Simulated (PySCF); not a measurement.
Atomic charges by several schemes

Species: Au(NCMe)Br, C2H3AuBrN (singlet state).
Structure used (PBE0-D3(BJ)/def2-SVP), in Å, numbered top down from 1:
```xyz
8
C2H3AuBrN angstrom
Au    -0.0094    0.0161   -2.7885
N     -0.0039    0.0099   -0.7882
C      0.0006    0.0006    0.3651
C      0.0059   -0.0098    1.8117
H      0.2690    0.9879    2.1921
H      0.7427   -0.7392    2.1782
H     -0.9899   -0.2860    2.1877
Br    -0.0149    0.0204   -5.1581
```

Density: PBE0/pcSseg-1 (def2-TZVP on Au) (PySCF); schemes: Mulliken and ESP-fitted. Isolated species at its PBE0-D3(BJ)/def2-SVP geometry, gas phase. Atoms past krypton carry effective core potentials; spin–orbit coupling is left out. The calculation is non-relativistic apart from the core potentials, for bromine too.

Q: Give the atomic charges in each scheme.

A: In e:

| atom | environment | Mulliken | ESP-fitted |
| --- | --- | --- | --- |
| Au1 | gold bonded to Br and N | +0.201 | 0.000 |
| N2 | nitrogen bonded to Au and C | -0.418 | -0.143 |
| C3 | carbon bonded to C and N | +0.227 | +0.332 |
| C4 | carbon bonded to C and 3 H | -0.209 | -0.524 |
| H5 | hydrogen on C4 | +0.190 | +0.214 |
| H6 | hydrogen on C4 | +0.190 | +0.214 |
| H7 | hydrogen on C4 | +0.190 | +0.214 |
| Br8 | bromine bonded to Au | -0.369 | -0.307 |

Mean size of the charges over all atoms: Mulliken 0.249 e, ESP-fitted 0.244 e. Each set sums to the total charge, 0, to within 0.001 e. The ESP scheme is a least-squares fit of atom-centred charges to the potential on four shells outside the van der Waals surface, with the total charge fixed. The Mulliken scheme counts on each atom the diagonal of the density matrix times the overlap matrix over that atom's basis functions.

Lowest charge. The schemes don't all agree: Mulliken N2 (-0.418); ESP-fitted C4 (-0.524).

Highest charge. All schemes agree: Mulliken C3 (+0.227); ESP-fitted C3 (+0.332).

Q: Sum the charges by element, for elements with more than one atom.

A: 
```json
{"element": "C", "atoms": "2", "Mulliken": "+0.018", "ESP-fitted": "-0.192"}
{"element": "H", "atoms": "3", "Mulliken": "+0.569", "ESP-fitted": "+0.642"}
```

Q: How many electrons does the Mulliken scheme count on C4?

A: Z − q = 6 − (-0.209) = 6.209.

These values come from a run that also computed NMR shieldings. Hardware: one thread, Arm Neoverse V2 (shared host). Cost: 13 s wall.
